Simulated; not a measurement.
Calculated with an electronic-structure code (gas phase, PBE0-D4/def2-TZVP geometries, no zero-point term in ΔE). CCSD(T)/CBS is the MP2 limit (def2-TZVPP, def2-QZVPP) plus CCSD(T) − MP2 in def2-TZVPP, frozen cores. DFT in def2-TZVPP. Elements past krypton have def2 core potentials. For Ge, In outer-core shells are correlated without core-valence functions, which leaves a few kJ/mol of doubt a bond. Scalar relativity is left out up to krypton.

`C[Si](F)(F)[GeH3]` + `[Cl][InH][Cl]` → `[Cl][InH][GeH3]` + `C[Si](F)(F)Cl`  (redistribution)

```tsv
level	ΔE (eV)
r2SCAN-D4	-0.45
SCS-MP2/def2-TZVPP	-0.48
HF/def2-QZVPP	-0.40
CCSD/CBS(def2)	-0.46
```

Task: What does CCSD(T)/CBS give? (Best estimate.)

Result: the program gave: -0.45 eV. The listed levels differ from it by 0.00, -0.03, 0.05, -0.01 eV.

Largest T1 diagnostic among the species: 0.013.

In def2-TZVPP, CCSD(T) changes the Hartree–Fock value by −0.05 eV (the triples alone add +0.01 eV) and MP2 changes it by −0.12 eV.

CCSD(T)/CBS has its own doubt, a few kJ/mol and more with outer-core shells, so smaller differences from it don't rank the levels.

Wall-clock times of runs on species here (4 to 11 atoms): PBE0-D4/def2-TZVPP single point (4 runs), 1.6 to 5 s each; PBE0-D4/def2-TZVP vibrational analysis (3 runs), 38 s to 2.5 min each. They ran on 2 to 4 threads of AMD EPYC 7R13 or Intel Xeon Platinum 8488C (where recorded). Some hosts were shared, so the times are rough. The program was a development build.
